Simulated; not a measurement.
Rn XXIX, 58 electrons, occupied as [Kr] 4d10 4f12.

Method: scalar-relativistic Kohn-Sham, PBE, spin-unpolarised, spherical densities, point nucleus; computed with a radial shooting solver on a logarithmic mesh with Libxc functionals.

Energy parts (eV):
part                       energy
total                  -631272.05
kinetic                 725718.73
electron-nucleus      -1536048.56
Hartree                 189614.11
exchange-correlation    -10556.33

Orbitals (lengths in bohr, moments of r in powers of bohr):
orbital,occ.,eigenvalue (eV),<r^4>
1s,2,-99494.84,2.775e-07
2s,2,-18794.54,0.00003921
2p,6,-16056.89,0.00003370
3s,2,-5218.733,0.001386
3p,6,-4444.255,0.001582
3d,10,-3706.792,0.001211
4s,2,-1829.535,0.02752
4p,6,-1571.060,0.03612
4d,10,-1289.753,0.04358
4f,12,-986.3743,0.04581

The highest occupied level is 4f at -986.37 eV. For comparison, the ionisation energy in NIST's Atomic Spectra Database is 980 eV (theoretical). In exact Kohn-Sham theory the highest level is minus the ionisation energy, but local and semilocal functionals leave it too shallow, through self-interaction and a potential that decays too fast; potentials with the right tail come closer.

Beside tabulated values, note that spin-unpolarised runs miss the spin-polarisation part of the exchange energy of open shells, and scalar-relativistic runs lack spin-orbit coupling.

Timing: the calculation behind this needed 0.16 s on one thread (processor not recorded).
